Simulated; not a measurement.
# Reading a saddle point

A first-order saddle point of C₃H₁₁FSi, closed shell, PBE0-D4/def2-TZVP, with one imaginary mode of 915i cm⁻¹:

```xyz
16
angstrom
Si -0.0854 0.0127 -0.3313
C -0.8367 0.9152 1.4714
C -0.5634 -1.7506 -0.6869
C 1.4377 0.7527 -1.1037
H -1.1997 0.7971 -0.9713
H 0.1850 0.0957 1.4654
F 1.0817 -0.6711 1.1768
H -0.7502 1.9452 1.1306
H -1.8596 0.5594 1.3631
H -0.6086 0.9129 2.5477
H -1.3583 -2.0723 -0.0082
H -0.9532 -1.8259 -1.7054
H 0.2799 -2.4294 -0.5604
H 2.3074 0.1084 -0.9765
H 1.2585 0.9315 -2.1672
H 1.6649 1.7187 -0.6440
```

Computed with an electronic-structure code (basis: def2-TZVPP and def2-QZVPP); correlated methods freeze the cores. Extrapolation: Hartree–Fock as exp(−7.88 √X), correlation as X^−2.97.

Q: Which contacts change along the imaginary mode, and what lies on either side? (A judgement: the text doesn't fix the answer.)

A: Computed: The step is C₃H₁₀Si (C[SiH](C)C) + HF → C₂H₇FSi (C[SiH](C)F) + CH₄, with the molecules in contact on both sides. Shortening one way: Si1–F7, C2–H6; lengthening the same way: Si1–C2, H6–F7.
```json
{"pair": "Si1–F7", "one side (Å)": "4.06", "saddle (Å)": "2.03", "other side (Å)": "1.61"}
{"pair": "C2–H6", "one side (Å)": "2.29", "saddle (Å)": "1.31", "other side (Å)": "1.09"}
{"pair": "Si1–C2", "one side (Å)": "1.88", "saddle (Å)": "2.15", "other side (Å)": "4.19"}
{"pair": "H6–F7", "one side (Å)": "0.92", "saddle (Å)": "1.21", "other side (Å)": "2.64"}
```

Q: Which side is lower, and how far does the saddle lie above each? (Judge from chemistry; the value comes from the calculation.)

A: The calculation gives: The side with Si1–F7, C2–H6 short is lower by 145.2 kJ/mol; the saddle lies 306.8 kJ/mol above it and 161.6 kJ/mol above the other (CCSD(T) at an estimated basis limit (MP2 extrapolated from triple and quadruple zeta, plus CCSD(T) − MP2 in triple zeta); electronic energies).

The T1 diagnostic stays at or below 0.012.

For scale, one of the runs: CCSD(T)/def2-TZVPP, 320 basis functions, launched by `dft run in.yaml --threads 8 --pin off --events-out ev --progress --plain --max-ram 19148MiB`. Time: 5.4 min of wall clock on 8 CPU threads of an Intel Xeon; the host was shared. Peak host memory: 13 GiB.
